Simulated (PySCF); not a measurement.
The same groups moved round the core (butadiene amino+boryl). Gas-phase values, no solvent. One relaxed conformer stands for each flexible species; it need not be the lowest. Strings in code marks are SMILES.

These are PBE0-D4/def2-TZVP (PySCF 2.14.0) values and carry that method's errors. Delta-SCF ions had no search for a lower state. Excitations are Tamm–Dancoff values on a coarser integration grid. The basis has no diffuse functions, so Rydberg states are missing or too high.

| species | S1–T1 gap (TDA) (eV) | vertical ionisation energy (Delta-SCF) (eV) | HOMO–LUMO gap (eV) |
|---|---|---|---|
| `BC(=C)C(=C)N` | [?] | 8.10 | [?] |
| `C(/N)=C(\B)C=C` | 1.73 | 7.91 | 5.12 |
| `B/C(C=C)=C\N` | 1.38 | 7.62 | 4.35 |
| `C(/C=C)=C(/N)B` | [?] | 7.77 | [?] |
| `B/C=C(\N)C=C` | 1.84 | 8.37 | 4.53 |
| `B/C=C\C=C/N` | 1.89 | 7.77 | 4.17 |

Question: Some entries are withheld; supply them.

Answer: 
- `BC(=C)C(=C)N`, S1–T1 gap (TDA) (eV): 0.92
- `BC(=C)C(=C)N`, HOMO–LUMO gap (eV): 4.16
- `C(/C=C)=C(/N)B`, S1–T1 gap (TDA) (eV): 1.98
- `C(/C=C)=C(/N)B`, HOMO–LUMO gap (eV): 3.81
